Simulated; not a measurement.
The same atomization along the group C, Si, Ge, Sn.

Program: an electronic-structure code. Geometries: PBE0-D4/def2-TZVP. ΔE: electronic, gas phase. CCSD(T)/CBS adds triple-zeta CCSD(T) − MP2 to the extrapolated MP2 energy (def2 sets, frozen cores). This one scheme is used for every species, atoms too. Functionals use def2-TZVPP. Open shells (•) are unrestricted, without spin–orbit coupling. Spin–orbit coupling would lower the free atoms: a little for C, Cl, O, Si; clearly for Ge; strongly for Sn. Elements past krypton have def2 core potentials. Bonds to Ge, Sn are less sure, by a few kJ/mol each and by 10 to 20 or more in all where they break to atoms, as the def2 sets lack core-valence functions. Scalar relativity is left out up to krypton. Each species was taken in one conformer, which may not be the lowest.

```json
{"reaction": "`OC(O)(O)Cl` → Cl• + C• + 3 H• + 3 O•", "PBE-D4 (kJ/mol)": "3115", "CCSD/CBS(def2) (kJ/mol)": "2924", "CCSD(T)/CBS(def2) (kJ/mol)": "2995"}
{"reaction": "`O[Si](O)(O)Cl` → Cl• + Si• + 3 H• + 3 O•", "PBE-D4 (kJ/mol)": "3264", "CCSD/CBS(def2) (kJ/mol)": "3195", "CCSD(T)/CBS(def2) (kJ/mol)": "3251"}
{"reaction": "`[OH][Ge]([OH])([OH])[Cl]` → Cl• + Ge• + 3 H• + 3 O•", "PBE-D4 (kJ/mol)": "2930", "CCSD/CBS(def2) (kJ/mol)": "2841", "CCSD(T)/CBS(def2) (kJ/mol)": "2903"}
{"reaction": "`[OH][Sn]([OH])([OH])[Cl]` → Cl• + Sn• + 3 H• + 3 O•", "PBE-D4 (kJ/mol)": "2759", "CCSD/CBS(def2) (kJ/mol)": "2678", "CCSD(T)/CBS(def2) (kJ/mol)": "2745"}
```

Largest T1 diagnostic: 0.014, for `[OH][Sn]([OH])([OH])[Cl]`.

For atomizations the MP2-based limit and the directly extrapolated one differ by several kJ/mol either way, and by 10 to 25 for some Ge, Se and Sn compounds, so smaller differences from it don't rank the levels.

Wall times of runs on species here (8 atoms): PBE-D4/def2-TZVPP single point (4 runs), 1.6 to 3.3 s each on 2 to 4 threads; PBE0-D4/def2-TZVPP single point (4 runs), 2 to 4.1 s each on 2 to 4 threads; CCSD(T)/def2-TZVPP single point (4 runs), 2.8 s to 2.6 min each on 2 to 4 threads, plus one NVIDIA H100 GPU for one of the runs; PBE0-D4/def2-TZVP vibrational analysis (3 runs), 70 s to 2.5 min each on 2 to 4 threads. They ran on various AMD EPYC and Arm Neoverse processors. The hosts and some GPUs were shared, so the times are rough. The program was a development build.
